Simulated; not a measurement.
Numerical settings for neutral copernicium, [Rn] 5f14 6d10 7s2. Method: Dirac Kohn-Sham, PBE, spin-unpolarised, spherical densities, finite nucleus; Fermi nuclear charge, rms radius 6.07 fm (estimated from 0.836 A^(1/3) + 0.57 fm); computed with a radial shooting solver on a logarithmic mesh with Libxc functionals. The defaults (mesh step 0.008 in ln r, mesh end at 40 bohr or more with all orbitals vanishing there, Anderson mixing 0.5 over 9 steps, residual threshold near 1e-9 with the energy settled to 1e-9 hartree or 1e-11 of itself, here a cap of 70 iterations) give E = -47355.999 hartree and 6d5/2 at -6.981 eV in 15 iterations. Run on one thread of a shared host, so times are rough (Arm Neoverse V1): 0.22 s of CPU time, 0.22 s wall, 15 iterations on 2440 mesh points. Changes against that run (0 stands for a change within the tolerance of the run):

| setting | iterations | converged | E (mhartree) | e(6d5/2) (meV) | CPU (s) |
|---|---|---|---|---|---|
| mesh step in ln r 0.03 | 15 | yes | +0.0437 | 0 | 0.08 |
| mesh step in ln r 0.02 | 15 | yes | +0.00499 | 0 | 0.1 |
| mesh step in ln r 0.12 | 4 | no | diverged | - | 0.01 |
| mesh end (bohr) 8 | 15 | yes | +0.601 | +34.7 | 0.21 |
| mesh end (bohr) 20 | 15 | yes | 0 | 0 | 0.21 |
| residual threshold 0.001 | 9 | yes | 0 | -6.84 | 0.17 |
| residual threshold 0.01 | 9 | yes | 0 | -6.84 | 0.17 |
| mixing 1.5 | 15 | yes | 0 | 0 | 0.24 |
| linear mixing, mixing 0.05 | 70 | no | +2.04 | -146 | 0.87 |
| linear mixing, mixing 0.5 | 31 | yes | 0 | 0 | 0.36 |
| mixing history 2 | 20 | yes | 0 | 0 | 0.27 |
| iteration cap 3 | 3 | no | +77 | -868 | 0.07 |

No run marked as converged misses the energy by more than 1 mhartree. A mesh that ends early acts as a hard wall.
